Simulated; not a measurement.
The neptunium ion Np3+, configuration [Xe] 4f14 5d10 5f4 6s1.75 6p6 7p0.25 (fractional occupations, a model configuration).

All-electron calculation, Dirac Kohn-Sham, LDA (Slater exchange, Perdew-Wang correlation), spin-unpolarised, spherical densities, finite nucleus; open shells are shared between the two j in proportion to 2j + 1; Fermi nuclear charge, rms radius 5.7436 fm. Program: a radial shooting solver on a logarithmic mesh with Libxc functionals.

Energy parts (eV):
part                       energy
total                  -784877.74
kinetic                 965044.01
electron-nucleus      -2027201.86
Hartree                 290147.32
exchange-correlation    -12867.21

Orbitals (lengths in bohr, moments of r in powers of bohr; <r^-3> diverges for s and p1/2; r(max) is where P^2 peaks; r(90%) holds 90 % of the orbital's charge):
| orbital | occ. | eigenvalue (eV) | r(max) | <r^-3> | r(90%) | small-component weight |
|---|---|---|---|---|---|---|
| 1s1/2 | 2 | -118673.6 | 0.007979 | - | 0.0249 | 1.30e-01 |
| 2s1/2 | 2 | -22279.80 | 0.04781 | - | 0.0881 | 3.08e-02 |
| 2p1/2 | 2 | -21522.81 | 0.03398 | - | 0.0762 | 3.10e-02 |
| 2p3/2 | 4 | -17488.38 | 0.04304 | 36730 | 0.0899 | 2.61e-02 |
| 3s1/2 | 2 | -5663.420 | 0.1350 | - | 0.214 | 1.06e-02 |
| 3p1/2 | 2 | -5312.589 | 0.1248 | - | 0.206 | 1.06e-02 |
| 3p3/2 | 4 | -4380.557 | 0.1428 | 9149 | 0.232 | 9.12e-03 |
| 3d3/2 | 4 | -3815.597 | 0.1096 | 1631 | 0.207 | 9.02e-03 |
| 3d5/2 | 6 | -3627.396 | 0.1144 | 1247 | 0.214 | 8.66e-03 |
| 4s1/2 | 2 | -1470.716 | 0.3002 | - | 0.451 | 3.86e-03 |
| 4p1/2 | 2 | -1311.043 | 0.2958 | - | 0.454 | 3.77e-03 |
| 4p3/2 | 4 | -1066.455 | 0.3307 | 2427 | 0.505 | 3.20e-03 |
| 4d3/2 | 4 | -809.6367 | 0.3182 | 407.1 | 0.512 | 3.00e-03 |
| 4d5/2 | 6 | -764.7700 | 0.3282 | 302.7 | 0.528 | 2.86e-03 |
| 4f5/2 | 6 | -426.7278 | 0.2781 | 75.23 | 0.534 | 2.52e-03 |
| 4f7/2 | 8 | -414.9226 | 0.2824 | 70.31 | 0.542 | 2.47e-03 |
| 5s1/2 | 2 | -348.8081 | 0.6215 | - | 0.923 | 1.26e-03 |
| 5p1/2 | 2 | -285.9452 | 0.6384 | - | 0.966 | 1.17e-03 |
| 5p3/2 | 4 | -226.8728 | 0.7108 | 583.8 | 1.08 | 9.71e-04 |
| 5d3/2 | 4 | -134.2587 | 0.7663 | 81.23 | 1.23 | 7.75e-04 |
| 5d5/2 | 6 | -125.4698 | 0.7901 | 59.50 | 1.27 | 7.32e-04 |
| 5f5/2 | 1.71429 | -29.2735 | 1.008 | 6.895 | 2.10 | 3.44e-04 |
| 5f7/2 | 2.28571 | -28.2487 | 1.027 | 6.287 | 2.16 | 3.29e-04 |
| 6s1/2 | 1.75 | -74.3634 | 1.317 | - | 2.03 | 3.12e-04 |
| 6p1/2 | 2 | -55.7710 | 1.431 | - | 2.27 | 2.53e-04 |
| 6p3/2 | 4 | -45.6578 | 1.620 | 96.92 | 2.58 | 1.97e-04 |
| 7p1/2 | 0.0833333 | -18.3928 | 3.400 | - | 5.17 | 5.50e-05 |
| 7p3/2 | 0.166667 | -16.4549 | 3.804 | 19.54 | 5.69 | 4.68e-05 |

The highest occupied level is 7p3/2 at -16.455 eV. The density falls to 0.001 e/bohr^3 at r = 3.78 bohr.

The run behind this took 0.27 s (wall time) on one thread (processor not recorded).
